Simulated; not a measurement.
Reactions of C$_{4}$H$_{8}$S (`C=CSCC`).

Isolated molecules relaxed with PBE0-D4/def2-TZVP; ΔE leaves out vibrations. CCSD(T)/CBS is the MP2 limit (def2-TZVPP, def2-QZVPP) plus CCSD(T) − MP2 in def2-TZVPP, frozen cores. This one scheme is used for every species. Functionals use def2-TZVPP. One conformer a species, not always the lowest.

```
                                                         reaction  PBE-D4 (kJ/mol)  ωB97M-V (kJ/mol)  CCSD/CBS(def2) (kJ/mol)  CCSD(T)/CBS(def2) (kJ/mol)
                                `C=CSCC` + `BO` → `BOCC` + `C=CS`               42                39                       39                          43
                                `C=CSCC` + NH₃ → CH₃NH₂ + `C=CSC`               49                49                       50                          53
                      `C=CSCC` + `N[SiH3]` → `C=CN[SiH3]` + `CCS`               11                 9                       10                          13
`C=CSCC` + `O[SiH](O)N[SiH2]F` → `CN([SiH2]F)[SiH](O)O` + `C=CSC`               50                51                       54                          54
                                    `C=CSCC` + H₂ → `C=CSC` + CH₄              -58               -62                      -64                         -59
```

Largest T1 diagnostic: 0.014, for `BO`.

Wall-clock times of runs on species here: CCSD(T)/def2-QZVPP single point (7 runs), 0.15 s to 5.6 min each. They ran on 2 to 4 threads of various AMD EPYC, Arm Neoverse and Intel Xeon processors (where recorded), plus one NVIDIA H100 GPU for one of the runs. Some shared hosts and GPUs; development build.
